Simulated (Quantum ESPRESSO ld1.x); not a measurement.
Problem. Species: No III. Configuration: [Xe] 4f14 5d10 5f14 6s1.75 6p6 6f0.25 (fractional occupations, a model configuration). Calculated with ld1.x of Quantum ESPRESSO 7.5: Dirac Kohn-Sham, exchange-only LDA, spin-unpolarised, spherical densities, point nucleus; open shells fill j = l - 1/2 first.

Spin-orbit splittings of the eigenvalues, e(l+1/2) - e(l-1/2), with zeta = 2 splitting/(2l+1) and mean radii in bohr:

shell  occ.  splitting (eV)  zeta (eV)  <r> j=l-1/2  <r> j=l+1/2
2p        6            6493       4329      0.03804      0.04975
3p        6            1536       1024       0.1169       0.1378
3d       10           289.9      115.9       0.1180       0.1240
4p        6           421.0      280.7       0.2666       0.3063
4d       10           73.64      29.45       0.2993       0.3105
4f       14           20.70      5.914       0.2922       0.2975
5p        6               ?          ?       0.5606       0.6439
5d       10           16.30      6.519       0.7008       0.7292
5f       14           2.359     0.6739        1.027        1.067
6p        6           16.88      11.25        1.341        1.627
6f     0.25         0.01382   0.003949        7.214        7.254

Estimate the 5p splitting.

Solution. 111.6 eV (zeta = 74.37 eV).

Time and hardware: the calculation behind this needed 0.95 s of wall time on one thread of Intel Xeon at 2.6 GHz. The host was shared with other jobs.
